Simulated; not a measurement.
Successive ionisation energies (eV) of one element, from differences of total energies of ions in their ground configurations, starting at charge 44: 2248.6, 2329.0, 2410.5, 2493.0, 2576.5, 2661.1, 2746.6, 2833.2, 2920.7, 3009.2, 3098.7, 3189.2, 3669.6, 3753.8, 3838.5, 3923.9, 4009.7, 4096.1, 4183.1, 4270.5, 4358.5, 4446.9. All-electron calculation, scalar-relativistic Kohn-Sham, PBE, spin-unpolarised, spherical densities, point nucleus. Program: a radial shooting solver on a logarithmic mesh with Libxc functionals. Which element is it?

Answer. Nobelium (Z = 102). The first species listed is No44+ in [Kr] 4d10 4f12, the last No65+ in [Kr] 4d1.

Time and hardware: 23 timed runs behind this took 0.1 to 0.13 s of wall time each (median 0.12 s), on one thread (processor not recorded).
